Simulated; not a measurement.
Isolated molecules relaxed with PBE0-D4/def2-TZVP; ΔE leaves out vibrations. CCSD(T)/CBS is the MP2 limit (def2-TZVPP, def2-QZVPP) plus CCSD(T) − MP2 in def2-TZVPP, frozen cores. Functionals use def2-TZVPP. Elements past krypton have def2 core potentials. For In outer-core shells are correlated without core-valence functions, which leaves a few kJ/mol of doubt a bond. One conformer a species, not always the lowest.

Consider the redistribution: `N[SiH2][InH2]` + `[SiH3]C1O[SiH2]O1` → `[SiH3][SiH2][InH2]` + `NC1O[SiH2]O1`.

```json
{"level": "PBE0", "ΔE (kJ/mol)": "-3.8"}
{"level": "HF/CBS(def2)", "ΔE (kJ/mol)": "22.5"}
```

Problem. What does CCSD(T)/CBS give? (An estimate is asked.)

Solution. The calculation gave: +14.8 kJ/mol. The listed levels differ from it by -18.6, 7.7 kJ/mol.

Largest T1 diagnostic among the species: 0.014.

In def2-TZVPP, CCSD(T) changes the Hartree–Fock value by −10.3 kJ/mol (the triples alone add −2.6 kJ/mol) and MP2 changes it by −3.1 kJ/mol.

CCSD(T)/CBS has its own doubt, a few kJ/mol and more with outer-core shells, so smaller differences from it don't rank the levels.

Wall-clock times of runs on species here (9 to 11 atoms): PBE0-D4/def2-TZVPP single point (4 runs), 2.1 to 4.4 s each; PBE0-D4/def2-TZVP vibrational analysis (2 runs), 83 s to 3 min each. They ran on 2 to 4 threads of Arm Neoverse V1 or Arm Neoverse V2 (where recorded). Some hosts were shared, and the program was a development build.
